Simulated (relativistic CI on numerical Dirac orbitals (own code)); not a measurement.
# Calculated levels, U²⁺

Calculated at this level of theory: Dirac-Coulomb-Breit CI, orbitals from a KLI potential per configuration, model QED, valence Slater integrals scaled by 0.85, P86 correlation energy added to each configuration (own radial code, finite nucleus).

CI space (outside the closed core [Rn]): 5f⁴, 5f³6d, 5f³7s, 5f³7p, 5f²6d7p, 5f²7s7p, 5f³5g, 5f³8s, 5f³7d, 5f²6d6f, 5f³6f, 5f³8p, 5f³9s, 5f³8d, 5f³7f, 5f²6f7s, 5f³9d, 5f²6d7s, 5f6d²7s, 5f6d7s², 5f6d7s7p, 5f5g6d7s, 5f6d7s8s, 5f6d7s7d, 5f²7s², 5f7s²7p, 5f5g7s², 5f7s²8s, 5f7s²7d. Double excitations out of closed p, d and f shells are left out; levels of such configurations are missing from the list, as are those of other unlisted configurations, and high levels can miss mixing partners.

```
No.  Configuration  Term   J  E (eV)   %  Next component (%)      jj configuration (%)
  1          5f³6d   ⁵L°   6  0.0000  80              17 ³K°        5f5/2^3 6d3/2 (76)
  2          5f³6d   ⁵K°   5  0.1490  77              20 ³I°        5f5/2^3 6d3/2 (68)
  3          5f³6d   ⁵L°   7  0.4566  90               9 ³K°  5f5/2^2 5f7/2 6d3/2 (63)
  4          5f³6d   ⁵K°   6  0.5626  88              10 ³I°  5f5/2^2 5f7/2 6d3/2 (61)
  5          5f³7s   ⁵I°   4  0.7570  83              11 ³H°           5f5/2^3 7s (74)
  6          5f³6d   ⁵H°   3  0.7913  58              31 ³G°        5f5/2^3 6d3/2 (71)
  7          5f³7s   ⁵I°   5  0.9085  43              28 ³I°           5f5/2^3 7s (60)
  8          5f³6d   ⁵L°   8  0.9150  95               3 ³K°  5f5/2^2 5f7/2 6d5/2 (47)
  9          5f³6d   ⁵K°   7  0.9472  88               5 ³L°  5f5/2^2 5f7/2 6d5/2 (36)
 10          5f³6d   ³I°   5  0.9596  43              18 ³H°        5f5/2^3 6d5/2 (36)
 11          5f³6d   ³K°   6  0.9822  30              22 ³I°  5f5/2^2 5f7/2 6d3/2 (49)
 12          5f³6d   ³P°   0  1.0167  56              31 ⁵D°        5f5/2^3 6d3/2 (80)
 13          5f³6d   ³H°   4  1.0356  45              42 ⁵H°  5f5/2^2 5f7/2 6d3/2 (38)
 14            5f⁴    ⁵I   4  1.1472  89               10 ³H              5f5/2^4 (47)
 15          5f³6d   ⁵I°   4  1.1791  81              11 ³H°        5f5/2^3 6d3/2 (44)
 16          5f³6d   ⁵G°   3  1.2688  30              23 ⁵H°        5f5/2^3 6d5/2 (44)
 17          5f³6d   ⁵H°   4  1.2824  33              33 ³H°  5f5/2^2 5f7/2 6d3/2 (52)
 18          5f³6d   ⁵G°   2  1.2888  77              15 ³F°        5f5/2^3 6d5/2 (63)
 19          5f³6d   ⁵K°   8  1.3230  85              12 ³L°  5f5/2 5f7/2^2 6d5/2 (31)
 20          5f³7s   ⁵I°   6  1.3567  72              18 ³I°     5f5/2^2 5f7/2 7s (84)
 21          5f³7s   ³I°   5  1.3580  47              36 ⁵I°     5f5/2^2 5f7/2 7s (76)
 22          5f³6d   ⁵L°   9  1.3656  95               3 ³M°  5f5/2 5f7/2^2 6d5/2 (52)
 23          5f³6d   ⁵D°   1  1.4141  69              28 ³P°  5f5/2^2 5f7/2 6d3/2 (64)
 24            5f⁴    ⁵I   5  1.4428  94                5 ³H        5f5/2^3 5f7/2 (72)
 25          5f³6d   ⁵H°   5  1.4716  47              25 ⁵I°  5f5/2^2 5f7/2 6d3/2 (41)
 26          5f³6d   ³L°   7  1.4802  41              21 ³K°  5f5/2^2 5f7/2 6d5/2 (40)
 27          5f³6d   ⁵D°   2  1.4995  56              20 ³D°  5f5/2^2 5f7/2 6d3/2 (48)
 28          5f³6d   ⁵D°   3  1.5174  31              23 ⁵G°  5f5/2^2 5f7/2 6d3/2 (56)
 29          5f³6d   ³I°   6  1.5230  29              25 ³K°  5f5/2^2 5f7/2 6d5/2 (42)
 30          5f³6d   ⁵I°   5  1.5384  56              18 ⁵H°  5f5/2^2 5f7/2 6d3/2 (36)
 31          5f³6d   ⁵G°   2  1.5927  66              21 ³F°        5f5/2^3 6d3/2 (47)
 32          5f³6d   ³L°   7  1.6627  39              23 ³K°  5f5/2^2 5f7/2 6d5/2 (36)
 33          5f³6d   ⁵K°   9  1.6842  78              19 ³L°  5f5/2 5f7/2^2 6d5/2 (39)
 34          5f³6d   ⁵G°   4  1.6883  59              13 ³H°  5f5/2^2 5f7/2 6d5/2 (49)
 35          5f³6d   ³I°   5  1.6987  37              26 ³H°  5f5/2^2 5f7/2 6d3/2 (40)
 36            5f⁴    ⁵I   6  1.7314  93                3 ³K      5f5/2^2 5f7/2^2 (66)
 37          5f³6d   ³H°   5  1.7577  33              21 ³I°  5f5/2^2 5f7/2 6d3/2 (33)
 38          5f³7s   ⁵I°   7  1.7833  77               7 ³I°     5f5/2 5f7/2^2 7s (60)
 39          5f³6d   ⁵I°   6  1.7834  25              21 ³H°  5f5/2^2 5f7/2 6d5/2 (38)
 40          5f³6d   ⁵L°  10  1.8135  93               6 ³M°  5f5/2 5f7/2^2 6d5/2 (48)
 41          5f³6d   ⁵G°   3  1.8145  47              17 ³G°  5f5/2^2 5f7/2 6d3/2 (30)
 42          5f³7s   ⁵F°   1  1.8147  66              17 ³D°           5f5/2^3 7s (58)
 43          5f³6d   ⁵D°   4  1.8199  43              24 ³F°  5f5/2^2 5f7/2 6d3/2 (30)
 44          5f³6d   ⁵I°   6  1.8500  43        25 5f³7s ³I°  5f5/2^2 5f7/2 6d5/2 (26)
 45          5f³6d   ⁵D°   0  1.8729  63              19 ¹S°  5f5/2^2 5f7/2 6d5/2 (48)
 46          5f³7s   ⁵F°   2  1.8840  35              16 ³F°           5f5/2^3 7s (49)
 47          5f³7s   ³I°   6  1.8892  29        17 5f³6d ⁵I°     5f5/2 5f7/2^2 7s (25)
 48          5f³6d   ⁵G°   3  1.8933  57              20 ³G°  5f5/2^2 5f7/2 6d5/2 (41)
 49          5f³6d   ⁵I°   4  1.9328  64              14 ³H°  5f5/2^2 5f7/2 6d3/2 (40)
 50          5f³6d   ⁵H°   6  1.9424  45        17 5f³7s ³I°  5f5/2 5f7/2^2 6d5/2 (25)
 51          5f³6d   ³K°   7  1.9736  33              31 ⁵H°  5f5/2 5f7/2^2 6d5/2 (29)
 52          5f³6d   ³F°   2  1.9826  40              15 ⁵D°  5f5/2^2 5f7/2 6d5/2 (30)
 53            5f⁴    ⁵I   7  2.0014  87               10 ³K      5f5/2^2 5f7/2^2 (48)
 54          5f³6d   ³L°   8  2.0042  56              18 ³M°  5f5/2 5f7/2^2 6d5/2 (38)
 55          5f³6d   ⁵G°   4  2.0051  23              16 ³H°  5f5/2^2 5f7/2 6d3/2 (33)
 56          5f³6d   ⁵H°   3  2.0155  66              19 ³G°        5f5/2^3 6d3/2 (38)
 57          5f³6d   ⁵G°   5  2.0398  35              14 ³H°     5f5/2^2 5f7/2 7s (30)
 58          5f³6d   ³D°   1  2.0461  42              42 ³P°  5f5/2^2 5f7/2 6d5/2 (49)
 59          5f³7s   ³H°   4  2.0767  20        15 5f³6d ³H°     5f5/2^2 5f7/2 7s (37)
 60          5f³7s   ⁵I°   8  2.1321  56        14 5f³6d ³K°     5f5/2 5f7/2^2 7s (32)
 61          5f³6d   ⁵I°   7  2.1406  75              16 ³K°  5f5/2 5f7/2^2 6d5/2 (25)
 62          5f³6d   ⁵G°   6  2.1406  21              20 ³H°  5f5/2^2 5f7/2 6d3/2 (34)
 63          5f³6d   ³F°   3  2.1438  36              12 ³D°  5f5/2^2 5f7/2 6d5/2 (41)
 64          5f³6d   ³D°   2  2.1670  41              22 ³F°  5f5/2^2 5f7/2 6d5/2 (38)
 65          5f³6d   ⁵G°   5  2.1720  27        19 5f³7s ³G°     5f5/2^2 5f7/2 7s (39)
 66          5f³7s   ⁵F°   3  2.1743  50        13 5f³6d ³G°     5f5/2^2 5f7/2 7s (46)
 67          5f³6d   ⁵G°   4  2.1851  30              18 ⁵H°  5f5/2^2 5f7/2 6d3/2 (31)
 68          5f³7s   ³F°   2  2.2244  19        11 5f³6d ¹D°     5f5/2^2 5f7/2 7s (31)
 69          5f³6d   ⁵D°   3  2.2441  31              17 ³D°  5f5/2^2 5f7/2 6d5/2 (30)
 70          5f³6d   ³K°   8  2.2446  62        22 5f³7s ⁵I°  5f5/2 5f7/2^2 6d5/2 (29)
```

Energies count from the lowest computed level; ° marks odd parity. Filled j subshells are mostly left out of the jj labels.

The mean weight of the leading LS term, summed over parents, in these 70 levels is 55 %, and that of the leading jj configuration (from the same eigenvectors) 45 %.

Correlation outside the listed configurations is missing or only estimated: errors of thousands of cm⁻¹ between configurations and terms are usual at this charge. Rates and lifetimes follow the computed energies and can be off by large factors. The fine structure of a lone outer electron comes out too small, for d and f at times inverted, and misplaced configurations move strength between like terms. 22 of the 31 excited levels that our extract of the measured tables holds in this range could be paired (the sources list more); they are missed by 9942 cm⁻¹ on average and 16910 at most, and levels without a partner can miss by more. Some levels of the ground configuration have no partner and can miss by 10 % or more. The computed lowest level isn't the tabulated ground level, which NIST ASD gives as 5f4 5I4.

Landé's interval rule says that E(J) − E(J−1) = AJ with one A. For the ground term the intervals give A = 526.1, 462.2, 403.8, 361.3 cm⁻¹ for J = 7, 8, 9, 10; the multiplet is regular.

LS names give the leading component of a level, which can be under half, so a name can repeat, a term be missing and a line seem to break the LS rules.

The calculation behind this took 20 s on one thread of Intel Xeon Platinum 8259CL (Skylake/Cascade Lake). The host was shared with other jobs, which can slow a run.
